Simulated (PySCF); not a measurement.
**Removing the step error of a finite difference**

System: H$_{6}$Al$_{2}$O$_{4}$, singlet, at the geometry of the source list. Level: HF/6-31G, polarisability in PySCF. Sums are taken with unrounded values, so a last digit can differ.

Second differences of the energy in a field along z gave a polarisability along z of 39.462 bohr³ at step 0.005 and 39.563 bohr³ at step 0.02 (atomic units).

Problem. Extrapolate to zero step.

Solution. The leading error of a symmetric difference goes as h², so A(h) = A0 + c h². Then c = (39.563 - (39.462))/(0.02² - 0.005²) = 272 (atomic units) and A0 = 39.462 - c × 0.005² = 39.455 bohr³. The analytic value from the same program and level is 39.455 bohr³: the smaller step missed it by 0.007, the extrapolation by 0.000.
